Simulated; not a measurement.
Question: Charge is removed step by step from the 7s down level of neutral tennessine, starting from [Rn] 5f14 6d10 7s(up 1, down 1) 7p5. All-electron calculation, scalar-relativistic Kohn-Sham, PBE, spin-polarised, spherical densities, finite nucleus; open shells are filled with parallel spins first (spin-orbit coupling, left out, can overturn this in heavy ions); Fermi nuclear charge, rms radius 6.13 fm (estimated from 0.836 A^(1/3) + 0.57 fm). Program: a radial shooting solver on a logarithmic mesh with Libxc functionals. At the starting occupation the eigenvalue is -24.373 eV. Estimate the energy to remove one whole electron from this level, the eigenvalue at the end, and how far E(n) bends from a straight line.

Answer: Delta-SCF 28.831 eV; final eigenvalue -33.500 eV; the deviation from the straight line is -1.142 eV at 0.5 electron removed, the largest on the grid computed. Slater's transition state (half an electron removed) gives 28.805 eV. Integrating minus the eigenvalue over the occupation (Janak's theorem) gives 28.849 eV. In this scalar-relativistic scheme the density is built from large components alone, so the theorem holds only approximately. The mean slope of the eigenvalue, de/dn, is 9.13 eV per electron.

Timing: 11 timed runs behind this took 0.36 to 0.37 s of wall time each (median 0.37 s), on one thread (processor not recorded).
